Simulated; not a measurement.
Problem. The mean radii <r> (bohr) of the occupied orbitals of an atom or ion are listed with their occupations. Method: Dirac Kohn-Sham, BLYP, spin-unpolarised, spherical densities, finite nucleus; Fermi nuclear charge, rms radius of each element as measured or else 0.836 A^(1/3) + 0.57 fm; computed with a radial shooting solver on a logarithmic mesh with Libxc functionals.

orbital  occ.      <r>
1s1/2       2  0.01411
2s1/2       2  0.05847
2p1/2       2  0.04745
2p3/2       4  0.05740
3s1/2       2   0.1521
3p1/2       2   0.1429
3p3/2       4   0.1609
3d3/2       4   0.1389
3d5/2       6   0.1442
4s1/2       2   0.3308
4p1/2       2   0.3293
4p3/2       4   0.3649
4d3/2       4   0.3621
4d5/2       6   0.3728
4f5/2       6   0.3624
4f7/2       8   0.3676
5s1/2       2   0.6735
5p1/2       2   0.6952
5p3/2       4   0.7575
5d3/2       3   0.8138

Name the element and its charge. Open shells, if any, fill j = l - 1/2 first.

Solution. Z = 90, thorium, charge +19: Th19+ in [Xe] 4f14 5d3. The 1s radius gives Z: for a bare nucleus <r> = (2 gamma + 1)/(2Z) with gamma = sqrt(1 - (Z/c)^2), 0.01393 bohr for Z = 90, and screening makes it slightly larger (0.01411 here). The occupations add up to 71, and the charge is Z minus that.

Timing: the calculation behind this took 0.15 s of wall time on one thread (processor not recorded).
